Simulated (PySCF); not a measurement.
Point groups of optimised structures. The calculation used PySCF 2.14.0, PBE0-D3(BJ)/def2-SVP geometry optimisation, gas phase. The symmetry is that of the one conformer found, every atom within 0.08 Å of its image; none is proved a minimum here. The geometries of the anions come from a basis without diffuse functions.

(1) What symmetry has `[CH2:1]=[CH:2][N:3]1[CH2:4][CH2:5][CH2:6][N:7]1[CH:8]=[CH2:9]` with C1–C2–N3–C4 -23°, C6–N7–C8–C9 138°, C2–N3–C4–C5 -145°, N3–C4–C5–C6 23°, C4–C5–C6–N7 -37°, C5–C6–N7–C8 -91°?

(2) What symmetry has `[Cl:1][CH:2]([Cl:3])[CH:4]1[CH2:5][O:6][CH2:7]1` with Cl1–C2–C4–C5 166°?

(3) `[CH3:1][SiH:2]([CH3:3])[SiH2:4][OH:5]` with C1–Si2–Si4–O5 60°, Si2–Si4–O5–H 180°: symmetry, top, dipole?

(4) `[CH2:1]=[C:2]([CH3:3])[CH:4]=[S:5]` with C1–C2–C4–S5 180°, H–C3–C2–C1 0° (nearest H): symmetry, top, dipole?

(5) `[CH3:1][c:2]1[cH:3][c:4]([Cl:5])[cH:6][c:7]2[cH:8][cH:9][cH:10][n:11]12` with H–C1–C2–C3 0° (nearest H): symmetry, top, dipole?

(6) `[BH3-][P+](F)(F)F`: symmetry, top, dipole?

(7) `N#C[C-](F)C#N`: symmetry, top, dipole?

Results:

(1) C1; asymmetric top; symmetry number 1; this conformer is chiral (no improper operation); dipole 2.46 D; A, B, C = 2177, 1554, 1113 MHz.

(2) Cs; asymmetric top; symmetry number 1; 2 operations, which sort the 13 atoms into 9 sets; dipole 0.37 D, in the ac plane, which is the mirror; A, B, C = 2517, 1316, 905.3 MHz.

(3) Cs; asymmetric top; symmetry number 1; 2 operations, which sort the 15 atoms into 10 sets; dipole 0.69 D, in the ac plane, which is the mirror; A, B, C = 3789, 1825, 1632 MHz; heavy atoms equivalent by symmetry: C1/C3.

(4) Cs; asymmetric top; symmetry number 1; 2 operations, which sort the 11 atoms into 10 sets; dipole 2.62 D, in the ab plane, which is the mirror; A, B, C = 8651, 2558, 1998 MHz.

(5) Cs; asymmetric top; symmetry number 1; 2 operations, which sort the 19 atoms into 18 sets; dipole 2.32 D, in the ab plane, which is the mirror; A, B, C = 1842, 706.4, 512.2 MHz; heavy atoms equivalent by symmetry: none.

(6) C3v; prolate symmetric top; symmetry number 3; 6 operations, which sort the 8 atoms into 4 sets; dipole 1.41 D, along the axis; A, B, C = 4439, 3719, 3713 MHz.

(7) C2v; asymmetric top; symmetry number 2; 4 operations, which sort the 6 atoms into 4 sets; dipole about the centre of mass 2.29 D, along b, the twofold axis; A, B, C = 6376, 2778, 1935 MHz.

Time and hardware: 7 timed runs behind this (PBE0-D3(BJ)/def2-SVP geometry optimisation; inputs of 6 to 21 atoms) took 9.7 s to 5.1 min of wall time each (median 31 s), on one thread of various Arm Neoverse and Intel Xeon processors (where recorded). Some hosts were shared with other jobs.
